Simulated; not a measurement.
All-electron atom: neutral roentgenium in [Rn] 5f14 6d9.5 7s1.5 (fractional occupations, a model configuration). Method: Dirac Kohn-Sham, SOGGA, spin-unpolarised, spherical densities, point nucleus; open shells fill j = l - 1/2 first; computed with a radial shooting solver on a logarithmic mesh with Libxc functionals.

Unscreened Slater integrals over Kohn-Sham orbitals (cm^-1). Large and small components are both included.

\begin{tabular}{lr}
integral & value \\ \hline
F0(6d5/2,6d5/2) & 103950 \\
F2(6d5/2,6d5/2) & 53748 \\
F4(6d5/2,6d5/2) & 35457 \\
F0(6d5/2,6d3/2) & 108620 \\
F2(6d5/2,6d3/2) & 56184 \\
G2(6d5/2,6d3/2) & 55834 \\
G4(6d5/2,6d3/2) & 36978 \\
F0(6d5/2,7s1/2) & 87230 \\
G2(6d5/2,7s1/2) & 33455 \\
F0(6d5/2,6p3/2) & 122120 \\
F2(6d5/2,6p3/2) & 58494 \\
G1(6d5/2,6p3/2) & 66178 \\
G3(6d5/2,6p3/2) & 41330 \\
F0(6d3/2,6d3/2) & 113980 \\
F2(6d3/2,6d3/2) & 59568 \\
F0(6d3/2,7s1/2) & 89649 \\
G2(6d3/2,7s1/2) & 29831 \\
F0(6d3/2,6p3/2) & 129990 \\
F2(6d3/2,6p3/2) & 65223 \\
G1(6d3/2,6p3/2) & 77987 \\
G3(6d3/2,6p3/2) & 48668 \\
F0(7s1/2,7s1/2) & 78308 \\
F0(7s1/2,6p3/2) & 95653 \\
G1(7s1/2,6p3/2) & 13697 \\
F0(6p3/2,6p3/2) & 156050 \\
F2(6p3/2,6p3/2) & 85333 \\
\end{tabular}

The calculation behind this took 0.31 s on one thread (processor not recorded).
